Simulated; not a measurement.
Reactions of C2H3BO (`BC=C=O`).

Computed with an electronic-structure code on PBE0-D4/def2-TZVP structures; ΔE is electronic, products minus reactants. CCSD(T)/CBS is the MP2 limit (def2-TZVPP, def2-QZVPP) plus CCSD(T) − MP2 in def2-TZVPP, frozen cores. This one scheme is used for every species. One conformer a species, not always the lowest.

Question: Order these by ΔE at CCSD(T)/CBS, lowest first. (An estimate is asked.)
A. `BC=C=O` + `CN[SiH2]N` → `BN(C)[SiH2]N` + `C=C=O`
B. `BC=C=O` + `N[SiH](F)F` → `BN[SiH](F)F` + `C=C=O`
C. `BC=C=O` + `BNCC` → `BN(B)CC` + `C=C=O`
D. `BC=C=O` + `CCN` → `BNCC` + `C=C=O`
E. `BC=C=O` + `COC(O)S` → `BSC(O)OC` + `C=C=O`

Answer: D (-0.74 eV), A (-0.59 eV), B (-0.49 eV), E (-0.25 eV), C (-0.15 eV).

Largest T1 diagnostic: 0.017, for `BC=C=O`.

Wall-clock times of runs on species here: PBE0-D4/def2-TZVP vibrational analysis (8 runs), 21 s to 2.9 min each. They ran on 2 to 4 threads of various AMD EPYC, Arm Neoverse and Intel Xeon processors (where recorded). Some shared hosts; development build.
